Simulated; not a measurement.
Results of a calculation; reference values are marked as such.
Species: Lr3+. Configuration: [Rn] 5f14 (the NIST ground configuration).

Code: a radial shooting solver on a logarithmic mesh with Libxc functionals. Model: non-relativistic Kohn-Sham, PBE, spin-polarised, spherical densities, point nucleus; relativity is left out, which matters for an element this heavy.

Energy parts (eV):
part                       energy
total                  -913258.69
kinetic                 913095.69
electron-nucleus      -2165172.97
Hartree                 353087.45
exchange-correlation    -14268.86

Orbitals (lengths in bohr, moments of r in powers of bohr; r(90%) holds 90 % of the orbital's charge):
| orbital | occ. | eigenvalue (eV) | <r^4> | <r^2> | r(90%) | <1/r> |
|---|---|---|---|---|---|---|
| 1s | 2 | -127033.2 | 2.078e-07 | 0.0002874 | 0.0261 | 102.4 |
| 2s | 2 | -22556.10 | 0.00003191 | 0.004375 | 0.0935 | 24.41 |
| 2p | 6 | -21907.70 | 0.00001965 | 0.003203 | 0.0829 | 24.46 |
| 3s | 2 | -5908.609 | 0.0009905 | 0.02591 | 0.219 | 9.710 |
| 3p | 6 | -5583.220 | 0.0008491 | 0.02350 | 0.212 | 9.683 |
| 3d | 10 | -4975.112 | 0.0005288 | 0.01759 | 0.189 | 9.648 |
| 4s | 2 | -1590.931 | 0.01761 | 0.1119 | 0.448 | 4.500 |
| 4p | 6 | -1434.567 | 0.01767 | 0.1110 | 0.449 | 4.430 |
| 4d | 10 | -1141.365 | 0.01728 | 0.1071 | 0.449 | 4.297 |
| 4f | 14 | -730.1972 | 0.01509 | 0.09433 | 0.435 | 4.099 |
| 5s | 2 | -367.7413 | 0.2782 | 0.4469 | 0.889 | 2.159 |
| 5p | 6 | -302.8153 | 0.3244 | 0.4784 | 0.926 | 2.072 |
| 5d | 10 | -186.7936 | 0.4793 | 0.5668 | 1.02 | 1.876 |
| 5f | 14 | -47.1384 | 1.933 | 1.007 | 1.43 | 1.429 |
| 6s | 2 | -68.8989 | 7.492 | 2.283 | 2.03 | 0.8984 |
| 6p | 6 | -50.7852 | 12.03 | 2.852 | 2.29 | 0.7992 |

The highest occupied level is 5f at -47.138 eV. The electron density at the nucleus is 7.917e+05 e/bohr^3. The density falls to 0.001 e/bohr^3 at r = 3.30 bohr. Virial ratio -V/T = 2.00018. Summed over all electrons, <r^2> = 48.88 bohr^2, which gives a Langevin (diamagnetic) susceptibility term of -38.7 x 10^-6 cm^3/mol.

The run behind this took 0.69 s of wall time on one thread (processor not recorded).
